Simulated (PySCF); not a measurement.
## 19F chemical shifts

[PySCF 2.14.0 with density-fitted response routines: σ from GIAO-PBE0/pcSseg-1; structure optimised with GFN2-xTB; fast rotation and ring inversion assumed for equivalent nuclei; no solvent model; no relativistic terms; single conformer]

Shieldings were converted by a linear fit to measured shifts: 19F (scatter 6.0 ppm rms, 7.0 ppm with the 5 outliers that the fit left out vs CFCl3, solution or neat liquid, with a term for F on sp3 carbon). A few per cent of atoms miss by over 2 rms, more outside the fitted compound classes.

(1) Give the 19F shifts of `N#Cc1ccc(F)c(F)c1`.

(2) Order these by 19F shift, lowest first.
A. FC(F)(F)c1ccpcc1
B. CC(C)CC(F)(F)S(=O)(=O)Cl
C. F[C@@H]1C[C@@H]2CCC[C@@H]2[C@@H]1Cl
D. FC(F)(F)Cn1nccn1
E. FC[C@H]1CCC/C(=C\Cl)C1

Answers

(1) 
```json
{"compound": "[N:1]#[C:2][c:3]1[cH:4][cH:5][c:6]([F:7])[c:8]([F:9])[cH:10]1", "environment": "F7: aryl fluorine", "δ (ppm)": "-127.1"}
{"compound": "[N:1]#[C:2][c:3]1[cH:4][cH:5][c:6]([F:7])[c:8]([F:9])[cH:10]1", "environment": "F9: aryl fluorine", "δ (ppm)": "-134.5"}
```

(2) E (-233.6 ppm, fluorine on an sp3 carbon), C (-188.0 ppm, fluorine on an sp3 carbon), B (-83.2 ppm, fluorine of a CF2 group), D (-72.2 ppm, fluorine of a CF3 group), A (-62.8 ppm, fluorine of a CF3 group).

Cost: 6 timed runs behind this (PBE0/pcSseg-1 NMR shielding; inputs of 13 to 22 atoms) needed 31 s to 2.8 min of wall time each (median 41 s), on one thread of Arm Neoverse V1 or Intel Xeon Platinum 8581C (where recorded). Some hosts were shared, so the times are rough.
